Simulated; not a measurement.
All-electron atom: Rg in [Rn] 5f14 6d10 7s1 (a chosen configuration; the ground configuration is not known). Method: scalar-relativistic Kohn-Sham, exchange-only r2SCAN, spin-polarised, spherical densities, finite nucleus; open shells are filled with parallel spins first (spin-orbit coupling, left out, can overturn this in heavy ions); meta-GGA in the generalised Kohn-Sham scheme; Fermi nuclear charge, rms radius 6.05 fm (estimated from 0.836 A^(1/3) + 0.57 fm); computed with a radial shooting solver on a logarithmic mesh with Libxc functionals.

Radial electron density D(r) = 4 pi r^2 rho(r):

| r (bohr) | D(r) (e/bohr) | spin D(r) |
|---|---|---|
| 0.0009876 | 63.70 | 0.00242 |
| 0.00115 | 73.66 | 0.00275 |
| 0.001349 | 85.19 | 0.00312 |
| 0.001571 | 97.03 | 0.00346 |
| 0.001843 | 110.2 | 0.00380 |
| 0.002163 | 123.8 | 0.00410 |
| 0.002518 | 136.5 | 0.00430 |
| 0.002955 | 149.1 | 0.00438 |
| 0.00344 | 159.6 | 0.00430 |
| 0.004037 | 168.2 | 0.00402 |
| 0.0047 | 173.3 | 0.00352 |
| 0.005515 | 174.7 | 0.00277 |
| 0.006421 | 172.3 | 0.00189 |
| 0.007535 | 166.1 | 0.000911 |
| 0.008842 | 157.9 | 0.0000787 |
| 0.01029 | 150.4 | -0.000326 |
| 0.01208 | 146.2 | -0.0000731 |
| 0.01406 | 148.5 | 0.000981 |
| 0.0165 | 159.8 | 0.00288 |
| 0.01921 | 178.4 | 0.00503 |
| 0.02255 | 202.2 | 0.00673 |
| 0.02625 | 222.1 | 0.00676 |
| 0.0308 | 232.1 | 0.00432 |
| 0.03614 | 226.2 | -0.000311 |
| 0.04208 | 208.8 | -0.00488 |
| 0.04938 | 189.4 | -0.00679 |
| 0.05749 | 183.4 | -0.00394 |
| 0.06746 | 196.8 | 0.00250 |
| 0.07853 | 219.2 | 0.00696 |
| 0.09216 | 231.2 | 0.00547 |
| 0.1073 | 217.0 | 0.000562 |
| 0.1259 | 182.9 | 0.000700 |
| 0.1478 | 157.9 | 0.00966 |
| 0.172 | 160.6 | 0.0148 |
| 0.2019 | 177.1 | 0.00334 |
| 0.235 | 174.9 | -0.0112 |
| 0.2758 | 140.9 | 0.00135 |
| 0.321 | 98.97 | 0.0360 |
| 0.3767 | 73.94 | 0.0411 |
| 0.4386 | 72.09 | -0.00781 |
| 0.5147 | 74.25 | -0.0418 |
| 0.604 | 65.97 | 0.0208 |
| 0.7031 | 51.06 | 0.113 |
| 0.8251 | 36.74 | 0.105 |
| 0.9606 | 27.65 | -0.0211 |
| 1.127 | 21.22 | -0.133 |
| 1.312 | 16.25 | -0.0753 |
| 1.54 | 11.68 | 0.159 |
| 1.793 | 8.104 | 0.413 |
| 2.104 | 5.245 | 0.564 |
| 2.469 | 3.199 | 0.545 |
| 2.874 | 1.856 | 0.418 |
| 3.373 | 0.9432 | 0.256 |
| 3.927 | 0.4389 | 0.131 |
| 4.608 | 0.1686 | 0.0523 |
| 5.364 | 0.05763 | 0.0174 |
| 6.295 | 0.01531 | 0.00421 |
| 7.329 | 0.003530 | 0.000810 |
| 8.6 | 0.0005905 | 0.0000954 |

D(r) has 5 maxima, at r = 0.00538, 0.0315, 0.0914, 0.217, 0.498 bohr, and minima at 0.0124, 0.0561, 0.156, 0.411 bohr, inside which lie 1.77, 10.53, 30.22, 62.72 electrons.

Run time: the run behind this took 0.45 s on one thread (processor not recorded).
